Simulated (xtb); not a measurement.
C4H9O2, charge -1, singlet, from a rough starting geometry (a state made from the parent by changing its charge); GFN2-xTB (xtb).

Input for xtb:
```
$ xtb mol.xyz --gfn 2 --chrg -1 --opt vtight --json

# file mol.xyz
15

C      2.30575861    -0.24215850    -0.39032487
O      0.90749510    -0.06178893    -0.60409521
C      0.21371290     0.27294544     0.63516235
C     -1.25297399     0.69731605     0.35274199
C     -1.90209945    -0.44601858    -0.52463364
O     -1.44172169     1.85574770    -0.08012784
H      2.75455348     0.61791652     0.07047272
H      2.73645438    -0.48535542    -1.37366896
H      2.42479339    -1.09936030     0.26954542
H      0.77959842     1.12898369     1.12104191
H      0.30157901    -0.55584467     1.28336306
H     -1.71756827     0.50357220     1.44666210
H     -2.95844034    -0.30687550    -0.66433034
H     -1.40797562    -0.52816284    -1.45561416
H     -1.80297895    -1.44715617    -0.02633201
```

The log (banner, timings and long lists left out):

```
   ID    Z sym.   atoms
    1    6 C      1, 3-5
    2    8 O      2, 6
    3    1 H      7-15

           -------------------------------------------------
          |                Calculation Setup                |
           -------------------------------------------------

           -------------------------------------------------
          |                 G F N 2 - x T B                 |
           -------------------------------------------------

          ...................................................
          :                      SETUP                      :
          :.................................................:
          :  # basis functions                  33          :
          :  # atomic orbitals                  33          :
          :  # shells                           21          :
          :  # electrons                        38          :
          :  max. iterations                   250          :
          :  Hamiltonian                  GFN2-xTB          :
          :  restarted?                      false          :
          :  GBSA solvation                  false          :
          :  PC potential                    false          :
          :  electronic temp.          300.0000000     K    :
          :  accuracy                    1.0000000          :
          :  -> integral cutoff          0.2500000E+02      :
          :  -> integral neglect         0.1000000E-07      :
          :  -> SCF convergence          0.1000000E-05 Eh   :
          :  -> wf. convergence          0.1000000E-03 e    :
          :  Broyden damping             0.4000000          :
          :  net charge                         -1          :
          :  unpaired electrons                  0          :
          ...................................................

 iter      E             dE          RMSdq      gap      omega  full diag
   1    -21.5094624 -0.215095E+02  0.477E+00   10.02       0.0  T
   2    -21.6213995 -0.111937E+00  0.219E+00    7.98       1.0  T
   3    -21.6238599 -0.246043E-02  0.114E+00    7.36       1.0  T
   4    -21.6242641 -0.404169E-03  0.238E-01    6.95       1.0  T
   5    -21.6243547 -0.905574E-04  0.944E-02    7.11       1.0  T
   6    -21.6243668 -0.121609E-04  0.365E-02    7.14       1.0  T
   7    -21.6243682 -0.143046E-05  0.764E-03    7.14       3.4  T
   8    -21.6243684 -0.126294E-06  0.374E-03    7.14       6.9  T
   9    -21.6243684 -0.183748E-07  0.115E-03    7.14      22.5  T
  10    -21.6243684 -0.274638E-08  0.387E-04    7.14      66.8  T
  11    -21.6243684 -0.151683E-09  0.128E-04    7.14     201.6  T

   *** convergence criteria satisfied after 11 iterations ***

         :::::::::::::::::::::::::::::::::::::::::::::::::::::
         ::                     SUMMARY                     ::
         :::::::::::::::::::::::::::::::::::::::::::::::::::::
         :: total energy             -21.419525165825 Eh    ::
         :: gradient norm              0.104045196838 Eh/a0 ::
         :: HOMO-LUMO gap              7.139360433527 eV    ::
         ::.................................................::
         :: SCC energy               -21.624352476377 Eh    ::
         :: -> isotropic ES            0.199519901321 Eh    ::
         :: -> anisotropic ES          0.010612299611 Eh    ::
         :: -> anisotropic XC         -0.001870178466 Eh    ::
         :: -> dispersion             -0.009279478483 Eh    ::
         :: repulsion energy           0.204827310552 Eh    ::
         :: add. restraining           0.000000000000 Eh    ::
         :: total charge              -1.000000000000 e     ::
         :::::::::::::::::::::::::::::::::::::::::::::::::::::

      -----------------------------------------------------------
     |                   =====================                   |
     |                        A N C O P T                        |
     |                   =====================                   |
[...]
 * total energy  :   -21.4271596 Eh     change       -0.7634401E-02 Eh
 * total energy  :   -21.4287461 Eh     change       -0.1586552E-02 Eh
 * total energy  :   -21.4289073 Eh     change       -0.1612107E-03 Eh
 * total energy  :   -21.4289637 Eh     change       -0.5640108E-04 Eh
 * total energy  :   -21.4289766 Eh     change       -0.1288790E-04 Eh
 * total energy  :   -21.4289861 Eh     change       -0.9466102E-05 Eh
 * total energy  :   -21.4289939 Eh     change       -0.7821885E-05 Eh
 * total energy  :   -21.4290043 Eh     change       -0.1037831E-04 Eh
 * total energy  :   -21.4290107 Eh     change       -0.6372866E-05 Eh
 * total energy  :   -21.4290122 Eh     change       -0.1554867E-05 Eh
 * total energy  :   -21.4290124 Eh     change       -0.1603444E-06 Eh
 * total energy  :   -21.4290125 Eh     change       -0.9708601E-07 Eh
   *** GEOMETRY OPTIMIZATION CONVERGED AFTER 13 ITERATIONS ***
         :: total energy             -21.429012469315 Eh    ::
[...]
        27                          0.3342772               9.0961
        28                          0.3515911               9.5673
        29                          0.3551614               9.6644
        30                          0.3924271              10.6785
       ...                                ...                  ...
        33                          0.6376314              17.3508
      -------------------------------------------------------------
                  HL-Gap            0.2945973 Eh            8.0164 eV
             Fermi-level            0.0439939 Eh            1.1971 eV

     #   Z          covCN         q      C6AA      α(0)
     1   6 C        3.660     0.069    19.691     6.367
     2   8 O        1.701    -0.318    19.312     5.933
     3   6 C        3.699     0.073    19.520     6.318
     4   6 C        3.693     0.198    17.635     6.009
     5   6 C        3.746    -0.101    22.495     6.765
     6   8 O        0.855    -0.736    29.704     7.307
     7   1 H        0.923     0.005     2.972     2.696
     8   1 H        0.924     0.023     2.696     2.567
     9   1 H        0.922    -0.004     3.131     2.767
    10   1 H        0.923    -0.012     3.278     2.831
    11   1 H        0.922    -0.049     4.063     3.152
    12   1 H        0.904    -0.132     6.852     4.095
    13   1 H        0.925    -0.002     3.093     2.750
    14   1 H        0.925     0.013     2.836     2.633
    15   1 H        0.924    -0.026     3.559     2.950

 Mol. C6AA /au·bohr⁶  :       1973.734289
 Mol. C8AA /au·bohr⁸  :      39298.180212
 Mol. α(0) /au        :         65.143321

Wiberg/Mayer (AO) data.
largest (>0.10) Wiberg bond orders for each atom

 ---------------------------------------------------------------------------
     #   Z sym  total        # sym  WBO       # sym  WBO       # sym  WBO
 ---------------------------------------------------------------------------
     1   6 C    3.976 --     2 O    1.025     8 H    0.981     7 H    0.972
                             9 H    0.972
     2   8 O    2.075 --     1 C    1.025     3 C    0.959
     3   6 C    3.893 --    10 H    0.973    11 H    0.969     2 O    0.959
                             4 C    0.874
     4   6 C    3.972 --     6 O    1.259     5 C    0.931    12 H    0.891
                             3 C    0.874
     5   6 C    3.986 --    13 H    0.991    14 H    0.990    15 H    0.990
                             4 C    0.931
     6   8 O    1.492 --     4 C    1.259
     7   1 H    1.000 --     1 C    0.972
     8   1 H    0.999 --     1 C    0.981
     9   1 H    1.000 --     1 C    0.972
    10   1 H    1.000 --     3 C    0.973
    11   1 H    0.998 --     3 C    0.969
    12   1 H    0.982 --     4 C    0.891
    13   1 H    1.000 --     5 C    0.991
    14   1 H    1.000 --     5 C    0.990
    15   1 H    0.999 --     5 C    0.990
 ---------------------------------------------------------------------------

Topologies differ in total number of bonds
Writing topology from bond orders to xtbtopo.mol

molecular dipole:
                 x           y           z       tot (Debye)
 q only:        2.291      -2.265       0.084
   full:        2.593      -2.713       0.354       9.580
molecular quadrupole (traceless):
                xx          xy          yy          xz          yz          zz
 q only:       -1.208       9.715      -5.478       0.601       0.244       6.686
  q+dip:       -0.804      12.346      -7.027       0.847       0.278       7.830
   full:       -0.340      12.048      -7.331       0.746       0.384       7.671

optimized geometry written to: xtbopt.xyz

           -------------------------------------------------
          | TOTAL ENERGY              -21.429012469315 Eh   |
          | GRADIENT NORM               0.000091084873 Eh/α |
          | HOMO-LUMO GAP               8.016400931132 eV   |
           -------------------------------------------------

normal termination of xtb
```
